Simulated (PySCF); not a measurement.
Someone meant to run HF/def2-SVP, IEF-PCM(water) run with PySCF on cadmium atom (Cd), singlet (core potentials on Cd).

Here is a job for PySCF.
```python
from pyscf import gto, scf, solvent

mol = gto.Mole()
mol.atom = '''
    Cd    0.000000    0.000000    0.000000
'''
mol.basis = 'def2-svp'
mol.ecp = {'Cd': 'def2-svp'}
mol.charge = 0
mol.spin = 0
mol.verbose = 3
mol.build()

mf = scf.RHF(mol)
mf = mf.PCM()
mf.with_solvent.method = 'IEF-PCM'
mf.with_solvent.eps = 1.78
mf.kernel()
```

Output, abridged:

```
WARN: PCM is an experimental feature. It is still in testing.
Features and APIs may be changed in the future.

converged SCF energy = -166.84748184177
```

**Question.** Why isn't this the intended calculation, and what should change?

**Answer.** The optical dielectric constant of water was typed for the static one. The run ends without an error, but with the wrong result: -166.84748 Eh against -166.84862 Eh for the correct input (0.71 kcal/mol). For a neutral, spherical atom this shift comes only from the tail of the electron density that lies outside the cavity, so it is not a measure of real hydration. Mend: 78.3553.
```diff
 mf.with_solvent.method = 'IEF-PCM'
-mf.with_solvent.eps = 1.78
+mf.with_solvent.eps = 78.3553
 mf.kernel()
```
